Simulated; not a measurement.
These are the eigenvalues of the occupied orbitals of an atom or ion with whole-number occupations (Ry). Method: Dirac Kohn-Sham, PBE, spin-unpolarised, spherical densities, point nucleus; computed with a radial shooting solver on a logarithmic mesh with Libxc functionals.

orbital  eigenvalue
1s1/2     -11310.87
2s1/2     -2212.114
2p1/2     -2138.655
2p3/2     -1635.465
3s1/2     -579.9222
3p1/2     -546.9417
3p3/2     -427.5852
3d3/2     -378.6042
3d5/2     -356.3035
4s1/2     -159.4039
4p1/2     -144.1486
4p3/2     -111.3160
4d3/2     -88.12734
4d5/2     -82.42492
4f5/2     -51.87380
4f7/2     -50.26201
5s1/2     -39.78464
5p1/2     -33.40944
5p3/2     -24.68040
5d3/2     -15.57016
5d5/2     -14.29268
6s1/2      -8.29996
6p1/2      -6.31988
6p3/2      -4.84671
5f5/2      -4.12968
5f7/2      -3.92424

Which element is it, and in what charge state? The configuration may be excited. Open shells, if any, are shared by 2j + 1.

Answer. Z = 103, lawrencium, charge +4: Lr4+ in [Rn] 5f13. The list shows which subshells hold electrons but not how many an open one holds; the 1s level, -5655.4 hartree, gives Z - s = 106.4 by -(Z - s)^2/2, which with screening and relativity narrows Z to a few neighbours, and the depths of the outer levels then fix element, charge and occupations together.

The calculation behind this took 0.29 s on one thread (processor not recorded).
